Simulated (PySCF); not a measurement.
Screening by computed properties: pick the candidate that meets the target.

All species are isolated and taken at one optimised geometry, non-relativistic unless stated. Electronic properties by PySCF.

The conformers computed, where there is a choice (atom-mapped SMILES and torsion angles):
- `[CH3:1][O:2][SiH:3]([O:4][CH3:5])[S:6][CH3:7]`: C1–O2–Si3–O4 -45°, O2–Si3–O4–C5 172°, O2–Si3–S6–C7 48°
- `[CH3:1][CH2:2][CH2:3][S:4]([CH3:5])(=[O:6])=[O:7]`: C1–C2–C3–S4 73°, C2–C3–S4–C5 167°
- `[CH:1]#[C:2][SiH2:3][Si@@H:4]([NH:5][SiH3:6])[SiH2:7][F:8]`: C2–Si3–Si4–N5 -179°, Si3–Si4–N5–Si6 64°, Si3–Si4–Si7–F8 54°
- `[CH:1]#[C:2][SiH2:3][C:4]([SiH3:5])([SiH3:6])[CH:7]=[O:8]`: C2–Si3–C4–Si5 63°, Si3–C4–C7–O8 0°
- `[SiH3:1][CH2:2][C@@H:3]1[SiH2:4][O:5][Si@@H:6]1[O:7][SiH3:8]`: Si1–C2–C3–Si4 172°, O5–Si6–O7–Si8 -50°

The conformers of `CC(C)[C@@H]1CCC=C[S@@]1=O` aren't listed.

Problem. Wanted: dipole moment between 2 D and 2.5 D (PBE0/pcSseg-1) and smallest rotational constant below 0.6 GHz (GFN2-xTB), at GFN2-xTB geometries. Which candidate meets both?
A. `CCCS(C)(=O)=O`
B. `CO[SiH](SC)OC`
C. `C#C[SiH2]C([SiH3])([SiH3])C=O`
D. `C#C[SiH2][Si@@H](N[SiH3])[SiH2]F`
E. `FC1=CPC2=CC=CC=C12`

Solution. D. Computed values:
| species | dipole moment | smallest rotational constant |
| --- | --- | --- |
| CO[SiH](SC)OC | 0.52 D | 0.964 GHz |
| FC1=CPC2=CC=CC=C12 | 1.48 D | 0.711 GHz |
| C#C[SiH2][Si@@H](N[SiH3])[SiH2]F | 2.39 D | 0.450 GHz |
| C#C[SiH2]C([SiH3])([SiH3])C=O | 2.66 D | 0.854 GHz |
| CCCS(C)(=O)=O | 4.37 D | 1.490 GHz |

Problem. Wanted: HOMO energy below -7.7 eV (PBE0/pcSseg-1) and HOMO–LUMO gap above 7 eV (PBE0/pcSseg-1), at GFN2-xTB geometries. Which candidate meets both?
A. `O=CC([SiH3])([SiH2]C#C)[SiH3]`
B. `C#C[SiH2][Si@@H](N[SiH3])[SiH2]F`
C. `CCCS(C)(=O)=O`
D. `CO[SiH](OC)SC`
E. `[SiH3]C[C@@H]1[SiH2]O[Si@@H]1O[SiH3]`
F. `CC(C)[C@@H]1CCC=C[S@@]1=O`

Solution. C. Computed values:
```
                             species  HOMO energy  HOMO–LUMO gap
                       CCCS(C)(=O)=O     -8.14 eV        9.05 eV
       O=CC([SiH3])([SiH2]C#C)[SiH3]     -7.82 eV        6.54 eV
[SiH3]C[C@@H]1[SiH2]O[Si@@H]1O[SiH3]     -7.49 eV        7.21 eV
    C#C[SiH2][Si@@H](N[SiH3])[SiH2]F     -7.14 eV        5.75 eV
                       CO[SiH](OC)SC     -6.83 eV        7.32 eV
           CC(C)[C@@H]1CCC=C[S@@]1=O     -6.50 eV        5.93 eV
```

Timing: 7 timed runs behind this (PBE0/pcSseg-1 NMR shielding; inputs of 16 to 24 atoms) needed 19 s to 1.9 min of wall time each (median 65 s), on one thread of various Arm Neoverse and Intel Xeon processors (where recorded). Some hosts were shared, so the times are rough.
